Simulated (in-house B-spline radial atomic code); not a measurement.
Inner levels of nobelium as electrons are removed. A shift is the extra binding of the orbital against the neutral atom ([Rn] 5f14 7s2). The density at the nucleus is averaged over the nuclear charge. Computed with a B-spline radial code for spherical atoms: Dirac-Hartree-Fock, jj configuration that fills j = l - 1/2 first, finite nuclei.

A number in brackets counts the electrons of a j subshell.

```csv
ion,configuration,shift of 2p1/2 (eV),shift of 3p1/2 (eV),shift of 3s1/2 (eV),radius of 2p1/2 (bohr),radius of 3p1/2 (bohr),radius of 3s1/2 (bohr),Σ<r²> (bohr²),change of density at nucleus (bohr⁻³)
No80+,[Ar] 3d3/2(4),6729.99,6107.69,6014.88,0.037913,0.11206,0.12064,0.22026,-125977
No81+,[Ar] 3d3/2(3),6994.12,6301.01,6211.89,0.037881,0.11167,0.12024,0.20441,-119767
No82+,[Ar] 3d3/2(2),?,?,?,?,?,?,?,?
No83+,[Ar] 3d3/2(1),7529.36,6691.89,6609.84,0.037817,0.1109,0.11946,0.17368,-107083
No84+,[Ne] 3s2 3p6,7800.47,6889.44,6810.8,0.037784,0.11051,0.11907,0.15879,-100609
No85+,[Ne] 3s2 3p1/2(2) 3p3/2(3),?,?,?,?,?,?,?,?
No86+,[Ne] 3s2 3p1/2(2) 3p3/2(2),8316.45,7277.07,7161.51,0.037722,0.10983,0.11845,0.11947,-86040.3
```

Q: Fill in the row of No82+.

A: shift of 2p1/2 (eV): 7260.57; shift of 3p1/2 (eV): 6495.74; shift of 3s1/2 (eV): 6410.21; radius of 2p1/2 (bohr): 0.037849; radius of 3p1/2 (bohr): 0.11128; radius of 3s1/2 (bohr): 0.11985; Σ<r²> (bohr²): 0.18888; change of density at nucleus (bohr⁻³): -113469.

Q: Fill in the row of No85+.

A: shift of 2p1/2 (eV): 8057.61; shift of 3p1/2 (eV): 7082.73; shift of 3s1/2 (eV): 6985.72; radius of 2p1/2 (bohr): 0.037753; radius of 3p1/2 (bohr): 0.11017; radius of 3s1/2 (bohr): 0.11876; Σ<r²> (bohr²): 0.13899; change of density at nucleus (bohr⁻³): -93361.9.

Time and hardware: 8 timed runs behind this needed 0.15 to 2.5 s of wall time each (median 0.28 s), on one thread (processor not recorded).
